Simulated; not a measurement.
Results of a calculation; reference values are marked as such.
Minus the highest occupied eigenvalue as an estimate of the ionisation energy, Re40+ to Re59+. The LB94 potential has the -1/r tail that LDA and GGA lack but no energy functional. Level of theory: scalar-relativistic Kohn-Sham, LB94 model potential, spin-polarised, spherical densities, finite nucleus; open shells are filled with parallel spins first (spin-orbit coupling, left out, can overturn this in heavy ions); Fermi nuclear charge, rms radius 5.3698 fm (a radial shooting solver on a logarithmic mesh with Libxc functionals).

species	configuration	HOMO	-e(HOMO) (eV)	<r> (bohr)	IE, NIST (eV)	kind
Re40+	[Ar] 3d10 4s2 4p5	4p down	2001.0	0.406	1966	theory
Re41+	[Ar] 3d10 4s2 4p4	4p down	2058.3	0.403	2025	theory
Re42+	[Ar] 3d10 4s2 4p3	4p up	2120.9	0.401	2080	theory
Re43+	[Ar] 3d10 4s2 4p2	4p up	2179.0	0.399	2240	theory
Re44+	[Ar] 3d10 4s2 4p1	4p up	2237.6	0.396	2302	theory
Re45+	[Ar] 3d10 4s2	4s	2475.3	0.384	2450	theory
Re46+	[Ar] 3d10 4s1	4s up	2537.9	0.382	2514.5	semi-emp.
Re47+	[Ar] 3d10	3d	4222.9	0.174	4214	exp.
Re48+	[Ar] 3d9	3d down	4352.3	0.172	4335	theory
Re49+	[Ar] 3d8	3d down	4483.0	0.171	4468	theory
Re50+	[Ar] 3d7	3d down	4614.8	0.170	4609	theory
Re51+	[Ar] 3d6	3d down	4747.6	0.168	4745	theory
Re52+	[Ar] 3d5	3d up	4909.8	0.167	4877	theory
Re53+	[Ar] 3d4	3d up	5047.3	0.166	5099	theory
Re54+	[Ar] 3d3	3d up	5186.0	0.164	5236	theory
Re55+	[Ar] 3d2	3d up	5325.7	0.163	5388	theory
Re56+	[Ar] 3d1	3d up	5466.4	0.162	5528	theory
Re57+	[Ar]	3p	6024.4	0.182	5919	theory
Re58+	[Ne] 3s2 3p5	3p down	6150.7	0.181	6042	theory
Re59+	[Ne] 3s2 3p4	3p down	6277.4	0.180	6176	theory

Reference values: NIST Atomic Spectra Database (exp. = measured, semi-emp. = semi-empirical, theory = theoretical value adopted there). Open shells are spherical and high-spin; term and fine-structure splittings are not resolved. Spin-orbit splitting is averaged out at the scalar-relativistic level.

Timing: 20 timed runs behind this took 0.1 to 0.16 s of wall time each (median 0.12 s), on one thread (processor not recorded).
